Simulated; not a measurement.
Kinetic energies: the exact non-interacting value of the Kohn-Sham orbitals and orbital-free approximations, in hartree. Species: Mo27+ [Ne] 3s2 3p3; At7+ [Xe] 4f14 5d10; Re [Xe] 4f14 5d5 6s2; Rn [Rn]; Hg2+ [Xe] 4f14 5d10. Calculated with a radial shooting solver on a logarithmic mesh with Libxc functionals: non-relativistic Kohn-Sham, r2SCAN, spin-polarised, spherical densities, point nucleus; meta-GGA in the generalised Kohn-Sham scheme. Every spin shell is full or empty, so the densities are truly spherical. Functionals are evaluated on that one density, not self-consistently.

functional,Mo27+,At7+,Re,Rn,Hg2+
exact,3468.07,21256.4,15784.7,21866.5,18408.1
Thomas-Fermi,3236.9,20298,15036,20885,17559
von Weizsacker,1798.7,7380.5,5717.5,7556.4,6520.2
TF + vW/5,3596.6,21774,16180,22396,18863
LC94,3461.8,21266,15784,21876,18412
revAPBEK,3474.1,21299,15811,21910,18442
Perdew 92,3437.1,21120,15673,21726,18284
LKT,4333.7,24572,18358,25258,21340
Ernzerhof,3454.3,21162,15706,21769,18322

Cost: 5 timed runs behind this took 0.16 to 0.44 s of wall time each (median 0.36 s), on one thread (processor not recorded).
